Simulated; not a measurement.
All-electron atom: the aluminium ion Al0.5+ in [Ne] 3s2 3p(up 0.5, down 0) (fractional occupations, a model configuration). Calculated with a radial shooting solver on a logarithmic mesh with Libxc functionals: non-relativistic Kohn-Sham, LDA (Slater exchange, Perdew-Wang correlation), spin-polarised, spherical densities, point nucleus.

Radial electron density D(r) = 4 pi r^2 rho(r):

| r (bohr) | D(r) (e/bohr) | spin D(r) |
|---|---|---|
| 0.003848 | 0.2346 | -0.00000503 |
| 0.004374 | 0.2990 | -0.00000640 |
| 0.004971 | 0.3803 | -0.00000812 |
| 0.005605 | 0.4755 | -0.0000101 |
| 0.00637 | 0.6022 | -0.0000128 |
| 0.00724 | 0.7605 | -0.0000161 |
| 0.008228 | 0.9575 | -0.0000201 |
| 0.009277 | 1.184 | -0.0000247 |
| 0.01054 | 1.481 | -0.0000305 |
| 0.01198 | 1.842 | -0.0000374 |
| 0.01362 | 2.281 | -0.0000454 |
| 0.01536 | 2.772 | -0.0000539 |
| 0.01745 | 3.392 | -0.0000635 |
| 0.01984 | 4.119 | -0.0000733 |
| 0.02255 | 4.961 | -0.0000821 |
| 0.02542 | 5.856 | -0.0000876 |
| 0.02889 | 6.916 | -0.0000875 |
| 0.03284 | 8.071 | -0.0000765 |
| 0.03732 | 9.290 | -0.0000471 |
| 0.04208 | 10.45 | 0.00000698 |
| 0.04783 | 11.66 | 0.000108 |
| 0.05436 | 12.75 | 0.000275 |
| 0.06178 | 13.65 | 0.000540 |
| 0.07022 | 14.27 | 0.000941 |
| 0.07917 | 14.52 | 0.00149 |
| 0.08998 | 14.38 | 0.00231 |
| 0.1023 | 13.83 | 0.00345 |
| 0.1162 | 12.91 | 0.00498 |
| 0.131 | 11.83 | 0.00684 |
| 0.1489 | 10.60 | 0.00931 |
| 0.1693 | 9.520 | 0.0123 |
| 0.1924 | 8.788 | 0.0157 |
| 0.2169 | 8.562 | 0.0191 |
| 0.2466 | 8.865 | 0.0227 |
| 0.2802 | 9.654 | 0.0258 |
| 0.3185 | 10.72 | 0.0278 |
| 0.3591 | 11.71 | 0.0281 |
| 0.4081 | 12.46 | 0.0264 |
| 0.4639 | 12.62 | 0.0224 |
| 0.5272 | 12.05 | 0.0165 |
| 0.5944 | 10.89 | 0.00998 |
| 0.6756 | 9.137 | 0.00349 |
| 0.7678 | 7.130 | -0.000530 |
| 0.8727 | 5.176 | 0.000138 |
| 0.9919 | 3.529 | 0.00749 |
| 1.118 | 2.395 | 0.0216 |
| 1.271 | 1.645 | 0.0445 |
| 1.445 | 1.286 | 0.0743 |
| 1.642 | 1.175 | 0.108 |
| 1.851 | 1.164 | 0.138 |
| 2.104 | 1.145 | 0.164 |
| 2.391 | 1.058 | 0.178 |
| 2.718 | 0.8943 | 0.175 |
| 3.064 | 0.6982 | 0.159 |
| 3.483 | 0.4838 | 0.130 |
| 3.958 | 0.2999 | 0.0960 |
| 4.499 | 0.1654 | 0.0634 |
| 5.072 | 0.08478 | 0.0385 |
| 5.765 | 0.03677 | 0.0199 |
| 6.552 | 0.01399 | 0.00889 |
| 7.447 | 0.004639 | 0.00339 |
| 8.397 | 0.001440 | 0.00117 |
| 9.543 | 0.0003526 | 0.000312 |

D(r) has 2 maxima, at r = 0.0811, 0.449 bohr, and minima at 0.215 bohr, inside which lie 2.20 electrons.

Timing: the calculation behind this took 0.11 s of wall time on one thread (processor not recorded).
